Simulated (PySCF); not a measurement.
PySCF was given this input:
```python
from pyscf import gto, scf, dft

mol = gto.Mole()
mol.atom = '''
    O    -0.789260    0.810951   -1.362039
    Si   -0.357817   -0.065727   -0.085397
    F    -0.743368   -1.598533   -0.384623
    F    -1.425299    0.207653    1.086499
    Si    1.823243    0.346195    0.420823
    H    -1.666655    0.788983   -1.741802
    H     2.028920    1.756343    0.765177
    H     2.254373   -0.460405    1.568149
    H     2.699479    0.018846   -0.708070
'''
mol.basis = 'pcseg-0'
mol.charge = 0
mol.spin = 0
mol.verbose = 4
mol.max_memory = 1800
mol.build()

mf = dft.RKS(mol)
mf.xc = 'pbe'
mf = mf.density_fit(auxbasis='def2-universal-jkfit')
mf.kernel()
```

Q: What dipole moment does DF-PBE/pcseg-0 run with PySCF give?

A: 1.19 D

Q: What is the computed HOMO energy (DF-PBE/pcseg-0)?

A: -8.04 eV

Q: Estimate the Mulliken (on the basis functions themselves) charges in atom order that DF-PBE/pcseg-0 returns for this input.

A: O1 -0.79, Si2 1.33, F3 -0.44, F4 -0.44, Si5 -0.11, H6 0.40, H7 0.02, H8 0.02, H9 0.02

Q: What number of basis functions does DF-PBE/pcseg-0 give?

A: 61

Q: What HOMO-LUMO gap does DF-PBE/pcseg-0 give?

A: 7.25 eV

Q: Predict the total energy from DF-PBE/pcseg-0.

A: -854.3546 Eh

Q: Roughly what does it cost on one core?

A: around 11 core-seconds (rough).
